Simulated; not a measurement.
Values are calculated unless marked as measured or tabulated.
All-electron atom: Lu IV in [Xe] 4f13 6p1 (not the ground configuration). Code: a radial shooting solver on a logarithmic mesh with Libxc functionals. Model: Dirac Kohn-Sham, B86b exchange with PBE correlation, spin-unpolarised, spherical densities, finite nucleus; open shells are shared between the two j in proportion to 2j + 1; Fermi nuclear charge, rms radius 5.37 fm.

Normalised radial functions P(r) = r R(r) (large component), r in bohr:

```
   r/bohr * 5s1/2, o 6p3/2 (the largest magnitude, 1.05, reaches the edge; | marks zero, & curves that meet)
 0.002774                             o  *
  0.00379                             o   *
 0.005136                             o   *
  0.00696                             o    *
 0.009433                             |o   *
  0.01278                             |o  *
  0.01733                             |o*
  0.02348                             * o
  0.03182                          *  | o
  0.04313                       *     |  o
  0.05845                      *      | o
  0.07922                          *  |o
   0.1082                           o |   *
   0.1467                          o  |         *
   0.1988                          o  |      *
   0.2694                        *    |o
   0.3651              *              |    o
   0.4948                     *       |   o
   0.6707                           o |           *
   0.9089                     o       |                          *
    1.232                      o      |                         *
    1.669                             |o             *
    2.281                             |    *      o
    3.091                             |*               o
    4.189                             *            o
    5.677                             *    o
    7.694                             *o
    10.43                             &
```

5s1/2: eigenvalue -96.549 eV, 4 radial nodes at r = 0.0232, 0.0922, 0.240, 0.566 bohr, <r> = 1.15 bohr, 90 % of the charge inside 1.65 bohr. 6p3/2: eigenvalue -20.706 eV, 4 radial nodes at r = 0.0854, 0.246, 0.605, 1.62 bohr, <r> = 3.34 bohr, 90 % of the charge inside 4.74 bohr.

Timing: the calculation behind this took 0.23 s (wall time) on one thread (processor not recorded).
